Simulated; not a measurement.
Reactions of `C=[C](N)[SnH2][F]`.

Calculated with an electronic-structure code (gas phase, PBE0-D4/def2-TZVP geometries, no zero-point term in ΔE). CCSD(T)/CBS is the MP2 limit (def2-TZVPP, def2-QZVPP) plus CCSD(T) − MP2 in def2-TZVPP, frozen cores. This one scheme is used for every species, atoms too. DFT in def2-TZVPP. No spin–orbit coupling; open shells (•) take unrestricted orbitals. Spin–orbit coupling would lower the free atoms: a little for C, F; strongly for Sn. def2 core potentials past Kr. Bonds to Sn are less sure, by a few kJ/mol each and by 10 to 20 or more in all where they break to atoms, as the def2 sets lack core-valence functions. Each species was taken in one conformer, which may not be the lowest.

```tsv
reaction	PBE-D4 (kJ/mol)	CCSD/CBS(def2) (kJ/mol)	r2SCAN-D4 (kJ/mol)	CCSD(T)/CBS(def2) (kJ/mol)
`C=[C](N)[SnH2][F]` + H₂ → `C=[CH][SnH2][F]` + NH₃	-42	-70	-47	-64
`C=[C](N)[SnH2][F]` + `OBS` → `C=C(N)SBO` + `[F][SnH3]`	4	16	7	13
`C=[C](N)[SnH2][F]` → 2 C• + F• + 6 H• + N• + Sn•	3952	3799	3854	3869
`C=[C](N)[SnH2][F]` + `FBS` → `[F][SnH2][SH]` + `C=C(N)BF`	-25	-29	-27	-27
`C=[C](N)[SnH2][F]` → `C=C(F)[NH][SnH3]`	91	98	87	100
`C=[C](N)[SnH2][F]` → `C[N](C)[Sn][F]`	-166	-159	-157	-159
`C=[C](N)[SnH2][F]` + `[SiH3]S` → `C=C(N)S[SiH3]` + `[F][SnH3]`	18	29	20	28
```

Largest T1 diagnostic: 0.017, for `C[N](C)[Sn][F]`.

Wall-clock times of runs on species here (2 to 12 atoms): PBE-D4/def2-TZVPP single point (14 runs), 0.1 to 3.1 s each; PBE0-D4/def2-TZVP vibrational analysis (11 runs), 0.15 s to 3.2 min each. They ran on 2 to 4 threads of various AMD EPYC, Arm Neoverse and Intel Xeon processors (where recorded). Some hosts were shared, so the times are rough. The program was a development build.
